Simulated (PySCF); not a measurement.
This PySCF input asks for the NMR shieldings of `B1NCCN1C1CC1`, C₅H₁₁BN₂; the geometry comes from GFN2-xTB.

```python
import basis_set_exchange as bse
import numpy as np
from pyscf import gto, dft
from pyscf.prop import nmr

atoms = """
B    -0.666327   -0.221439    1.367294
N    -2.019373    0.108294    1.210377
C    -2.394554    0.256944   -0.179201
C    -1.085397   -0.001491   -0.947154
N    -0.098567   -0.287398    0.081642
C     1.213845   -0.570359   -0.366758
C     2.146044    0.558293   -0.733238
C     2.391789   -0.258810    0.499909
H    -0.125621   -0.411084    2.380731
H    -2.739743    0.230303    1.898609
H    -3.172267   -0.466399   -0.459904
H    -2.786810    1.263246   -0.379580
H    -1.179372   -0.852987   -1.634836
H    -0.781816    0.871898   -1.539151
H     1.280200   -1.464158   -0.990018
H     2.804831    0.434056   -1.579194
H     1.787413    1.566894   -0.596897
H     2.197013    0.205458    1.452791
H     3.218909   -0.952008    0.507117
"""
names = dict.fromkeys(["B", "N", "C", "H"], "pcSseg-1")
basis = {el: gto.basis.parse(bse.get_basis(n, elements=[el], fmt="nwchem")) for el, n in names.items()}
mol = gto.M(atom=atoms, basis=basis, charge=0, verbose=0)
mf = dft.RKS(mol, xc="PBE0")
mf.grids.level = 2
mf.grids.alignment = dft.numint.BLKSIZE   # the property module wants whole blocks of grid points
mf.conv_tol = 1e-9
mf.kernel()

calc = nmr.RKS(mf)   # GIAO
C = mf.mo_coeff
Co = C[:, mf.mo_occ > 0]
resp = mf.gen_response(singlet=True, hermi=2)
def vind(x):   # induced exchange potential for any number of trial vectors
    d = np.einsum("pi,xij,qj->xpq", C, 2 * x.reshape(-1, C.shape[1], Co.shape[1]), Co, optimize=True)
    return np.einsum("xpq,pi,qj->xij", resp(d - d.transpose(0, 2, 1)), C, Co, optimize=True).ravel()
mo1, _ = nmr.rhf.solve_mo1(calc, with_cphf=vind)
sigma = calc.kernel(mo1)
for i, s in enumerate(sigma):   # ppm
    w = np.linalg.eigvalsh((s + s.T) / 2)
    print("%2d %-2s iso %8.1f  s11 %8.1f  s22 %8.1f  s33 %8.1f" % (i, mol.atom_pure_symbol(i), w.mean(), *w))
```

Question: Give the expected output.

Answer: 
```
 0 B  iso     78.2  s11     62.4  s22     66.4  s33    105.8
 1 N  iso    184.0  s11    123.1  s22    180.5  s33    248.5
 2 C  iso    138.5  s11    113.0  s22    135.7  s33    166.7
 3 C  iso    132.9  s11    102.8  s22    128.6  s33    167.3
 4 N  iso    161.2  s11     88.4  s22    164.1  s33    231.2
 5 C  iso    155.0  s11    121.3  s22    131.7  s33    212.0
 6 C  iso    178.3  s11    141.9  s22    175.1  s33    217.8
 7 C  iso    179.4  s11    151.7  s22    175.7  s33    210.7
 8 H  iso     27.8  s11     25.3  s22     28.3  s33     29.8
 9 H  iso     29.5  s11     22.3  s22     27.1  s33     39.0
10 H  iso     27.9  s11     23.3  s22     26.3  s33     34.2
11 H  iso     28.0  s11     23.5  s22     26.3  s33     34.1
12 H  iso     28.2  s11     24.0  s22     26.9  s33     33.7
13 H  iso     28.2  s11     23.6  s22     28.1  s33     33.0
14 H  iso     29.4  s11     22.2  s22     28.1  s33     38.0
15 H  iso     31.5  s11     25.8  s22     26.8  s33     41.8
16 H  iso     31.6  s11     26.6  s22     28.8  s33     39.4
17 H  iso     30.9  s11     25.2  s22     28.7  s33     38.7
18 H  iso     31.1  s11     25.3  s22     26.4  s33     41.4
```

These numbers come from an equivalent density-fitted implementation of the same equations, which agrees with the script to about 0.01 ppm for H and up to a few tenths of a ppm for heavy atoms, so last digits may differ.

Size and cost of the density-fitted run: 191 basis functions, 68 s wall time on 1 thread of an Arm Neoverse N1, shared host; peak memory 0.85 GiB.
